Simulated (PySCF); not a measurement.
Match the calculated data to a structure.

All candidates are C9H14.

| technique | computed result |
| --- | --- |
| Dipole | 0.25 D [PBE0/pcSseg-1] |
| 13C NMR | chemical shifts (computed TMS as zero) by class: 86.9 (1 C), 81.6 (1 C), 42.7 (1 C), 35.7 (2 C), 30.8 (2 C), 29.2 (1 C), 4.8 (1 C) ppm [GIAO PBE0/pcSseg-1] |
| Rotational structure | rotational constants A, B, C: 4.249, 0.724, 0.653 GHz [GFN2-xTB] |
| 1H NMR | chemical shifts (computed TMS as zero) by class: 2.13 (2 H), 2.10 (1 H), 1.95 (3 H), 1.92 (2 H), 1.60 (2 H), 1.59 (2 H), 1.23 (2 H) ppm [GIAO PBE0/pcSseg-1] |

Gas-phase values; electronic properties from PySCF, density fitting. Levels stand in brackets. The structure is a single GFN2-xTB conformer in the gas phase; no vibrational or solvent corrections. NMR classes are plain means over equivalent atoms (diastereotopic ones count apart unless rotation or inversion swaps them), as if these changed places fast.

Question: Which candidate is it?
A. `CC(C)C1=CC[C@@H]2C[C@H]12`
B. `CC#CCC1CCCC1`
C. `C=CC(=C)C(=C)CCC`

Answer: B. It is `CC#CCC1CCCC1`. Numbering: `[CH3:1][C:2]#[C:3][CH2:4][CH:5]1[CH2:6][CH2:7][CH2:8][CH2:9]1`. Its formula, C9H14, gives 3 degrees of unsaturation: 1 ring and 2 π bonds in the structure found. 9 carbons fall into 7 classes; from least to most shielded: alkyne carbon [C3] (86.9 ppm), alkyne carbon [C2] (81.6 ppm), sp3 CH carbon [C5] (42.7 ppm), ring CH2 carbon [C6/C9] (35.7 ppm, 2 C, up to 5.1 ppm apart in this geometry), ring CH2 carbon [C7/C8] (30.8 ppm, 2 C, up to 2.7 ppm apart in this geometry), propargylic carbon [C4] (29.2 ppm), propargylic carbon [C1] (4.8 ppm). Hydrogen classes from least to most shielded: 2 H on a propargylic carbon, C4 (2.13 ppm, a mean of values up to 0.6 ppm apart in this geometry), 1 H on an sp3 CH carbon, C5 (2.10 ppm), 3 H on a propargylic carbon, C1 (1.95 ppm), 2 H on 2 ring CH2 carbons, C6/C9 (1.92 ppm), 2 H on 2 ring CH2 carbons, C7/C8 (1.60 ppm), 2 H on 2 ring CH2 carbons, C7/C8 (1.59 ppm), 2 H on 2 ring CH2 carbons, C6/C9 (1.23 ppm, a mean of values up to 0.8 ppm apart in this geometry). The optimised geometry has point group C1 and is an asymmetric top.

The others, at the same levels:
- `CC(C)C1=CC[C@@H]2C[C@H]12` fails: it has 9 carbon classes against 7; its computed 13C shifts are 164.9 (1 C), 126.6 (1 C), 40.0 (1 C), 36.1 (1 C), 24.8 (1 C), 24.7 (1 C), 23.4 (1 C), 19.9 (1 C), 18.7 (1 C) ppm, 1H shifts are 5.18 (1 H), 2.71 (1 H), 2.56 (1 H), 2.41 (1 H), 1.78 (1 H), 1.62 (1 H), 1.17 (3 H), 1.15 (3 H), 0.83 (1 H), -0.35 (1 H) ppm and rotational constant A is 2.970 GHz (against 4.249 GHz).
- `C=CC(=C)C(=C)CCC` fails: it has 9 carbon classes against 7; its computed 13C shifts are 158.9 (1 C), 156.5 (1 C), 147.9 (1 C), 125.1 (1 C), 121.2 (1 C), 120.4 (1 C), 49.0 (1 C), 27.9 (1 C), 17.5 (1 C) ppm, 1H shifts are 6.78 (1 H), 5.86 (1 H), 5.55 (1 H), 5.52 (1 H), 5.38 (1 H), 5.29 (1 H), 5.03 (1 H), 2.24 (2 H), 1.38 (2 H), 1.01 (3 H) ppm and rotational constant A is 2.106 GHz (against 4.249 GHz).

Each candidate is one conformer, not necessarily the lowest. Dipoles, sizes and rotational constants follow the conformer. The torsions of the flexible species, by atom-mapped SMILES:
- `[CH2:1]=[CH:2][C:3](=[CH2:4])[C:5](=[CH2:6])[CH2:7][CH2:8][CH3:9]`: C1–C2–C3–C4 -173°, C2–C3–C5–C6 62°, C3–C5–C7–C8 69°, C5–C7–C8–C9 -177°

The conformers of `CC#CCC1CCCC1` and `CC(C)C1=CC[C@@H]2C[C@H]12` aren't listed.

Run times: 3 timed runs behind this (PBE0/pcSseg-1 NMR shielding; inputs of 23 atoms) took 42 to 76 s of wall time each, on one thread (processor not recorded).
